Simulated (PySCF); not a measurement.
# How a change of structure moves an absorption spectrum

Method: TDDFT B3LYP/def2-SVPD, vertical, gas phase, core orbitals frozen in the response in PySCF. Geometries: GFN2-xTB; one conformer of each isolated species. Triplets are in the Tamm–Dancoff approximation. 'Strongest' means the level of largest summed f among the lowest 8 singlets; it needn't be the same kind of state in each.

Parent: `CO/C(C#N)=C/[SiH2]C`, with lowest singlet excitation energy 5.46 eV, LUMO energy -1.66 eV, HOMO energy -7.31 eV, energy of the strongest computed level 5.46 eV, HOMO–LUMO gap 5.65 eV. Its spectrum: 5.46 eV (f 0.261); 6.05 eV (f 0.001); 6.31 eV (f 0.001); 6.53 eV (f 0.014); 6.66 eV (f 0.004).

Question: Order the derivatives by their lowest singlet excitation, lowest first, with the shift from the parent.
A. C replaced by Si: `C[SiH2]/C=C(\C#N)O[SiH3]`
B. O replaced by S: `C[SiH2]/C=C(\C#N)SC`
C. CH2 replaced by C=O: `C[SiH2]/C=C(\C#N)OC=O`
D. terminal C group replaced by H: `CO/C(C#N)=C\[SiH3]`

Answer: B (shift -1.37 eV), C (shift -0.45 eV), D (shift -0.34 eV), A (shift -0.28 eV).

```json
{"change": "CH2 replaced by C=O", "SMILES": "C[SiH2]/C=C(\\C#N)OC=O", "Δ S1 (eV)": "-0.45", "Δ LUMO (eV)": "-0.70", "Δ HOMO (eV)": "-0.56", "Δ strongest (eV)": "-0.15", "Δ gap (eV)": "-0.14"}
{"change": "O replaced by S", "SMILES": "C[SiH2]/C=C(\\C#N)SC", "Δ S1 (eV)": "-1.37", "Δ LUMO (eV)": "-0.39", "Δ HOMO (eV)": "+0.78", "Δ strongest (eV)": "-1.37", "Δ gap (eV)": "-1.17"}
{"change": "C replaced by Si", "SMILES": "C[SiH2]/C=C(\\C#N)O[SiH3]", "Δ S1 (eV)": "-0.28", "Δ LUMO (eV)": "-0.27", "Δ HOMO (eV)": "-0.01", "Δ strongest (eV)": "-0.28", "Δ gap (eV)": "-0.26"}
{"change": "terminal C group replaced by H", "SMILES": "CO/C(C#N)=C\\[SiH3]", "Δ S1 (eV)": "-0.34", "Δ LUMO (eV)": "-0.27", "Δ HOMO (eV)": "+0.12", "Δ strongest (eV)": "-0.34", "Δ gap (eV)": "-0.40"}
```

S1 falls most with O replaced by S (-1.37 eV); all changes lower it. S1 is simply the lowest singlet of each species and needn't be the same kind of state throughout. Over these 4 changes the shifts of S1 and of the HOMO–LUMO gap correlate with r = 0.95.

Time and hardware: 5 timed runs behind this (TDDFT B3LYP/def2-SVPD; inputs of 14 to 17 atoms) took 68 s to 1.8 min of wall time each (median 1.7 min), on one thread of Arm Neoverse N1. The hosts were shared, so the times are rough.
